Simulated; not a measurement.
Reactions of BClH$_{4}$SeSi, SMILES `[SiH3]B(Cl)[SeH]`.

Isolated molecules relaxed with PBE0-D4/def2-TZVP; ΔE leaves out vibrations. CCSD(T)/CBS adds triple-zeta CCSD(T) − MP2 to the extrapolated MP2 energy (def2 sets, frozen cores). This one scheme is used for every species. Functionals use def2-TZVPP. B3LYP here is the variant with VWN-RPA as its local correlation; programs differ in this. For Br, Se outer-core shells are correlated without core-valence functions, which leaves a few kJ/mol of doubt a bond. Scalar relativity is left out up to krypton. One conformer a species, not always the lowest.

| reaction | ωB97X-V (kcal/mol) | ωB97M-V (kcal/mol) | B3LYP-D4 (kcal/mol) | CCSD(T)/CBS(def2) (kcal/mol) |
| --- | --- | --- | --- | --- |
| `[SiH3]B(Cl)[SeH]` + `ClCBr` → `[SiH3]C(Cl)Br` + `ClB[SeH]` | -0.7 | -1.7 | -0.4 | -1.2 |
| `[SiH3]B(Cl)[SeH]` + `OCF` → `OC(F)B([SiH3])Cl` + H₂Se | 21.1 | 21.2 | 22.0 | 23.6 |
| `[SiH3]B(Cl)[SeH]` + `N[SiH2]C(O)F` → `OC(F)B([SiH3])Cl` + `N[SiH2][SeH]` | 1.2 | 1.4 | 1.8 | 2.0 |
| `[SiH3]B(Cl)[SeH]` + `CO[SiH](O)Br` → `ClB[SeH]` + `CO[Si](O)([SiH3])Br` | -2.5 | -2.0 | -2.7 | -1.6 |
| `[SiH3]B(Cl)[SeH]` + `CO[Si](C)(N)Cl` → `CO[Si](N)([SiH3])Cl` + `CB(Cl)[SeH]` | -1.5 | -0.7 | -1.6 | -0.7 |
| `[SiH3]B(Cl)[SeH]` + `OB1N[SiH2]1` → `[SiH3]OB1N[SiH2]1` + `ClB[SeH]` | -25.4 | -26.0 | -25.7 | -25.6 |
| `[SiH3]B(Cl)[SeH]` + `CCC(C)(C)C` → `CB(Cl)[SeH]` + `CC(C)(C)C[SiH3]` | -12.8 | -14.2 | -12.8 | -12.4 |
| `[SiH3]B(Cl)[SeH]` + `COC1=NC1` → `[SeH]C1=NC1` + `COB([SiH3])Cl` | -14.4 | -15.1 | -15.6 | -14.8 |
| `[SiH3]B(Cl)[SeH]` + `COCO` → `COB([SiH3])Cl` + `OC[SeH]` | -13.6 | -14.4 | -15.1 | -13.4 |
| `[SiH3]B(Cl)[SeH]` + `OC=S` → `[SiH3]BCl` + `OC(=S)[SeH]` | 20.9 | 21.4 | 20.8 | 22.8 |

Largest T1 diagnostic: 0.018, for `OC=S`.

Wall times of runs on species here (3 to 20 atoms): PBE0-D4/def2-TZVPP single point (26 runs), 0.56 to 5.5 s each on 2 to 4 threads, plus one NVIDIA H100 GPU for 5 of the runs; PBE0-D4/def2-TZVP vibrational analysis (13 runs), 4.5 s to 3 min each on 2 to 4 threads. They ran on various AMD EPYC, Arm Neoverse and Intel Xeon processors (where recorded). Some hosts and some GPUs were shared, and the program was a development build.
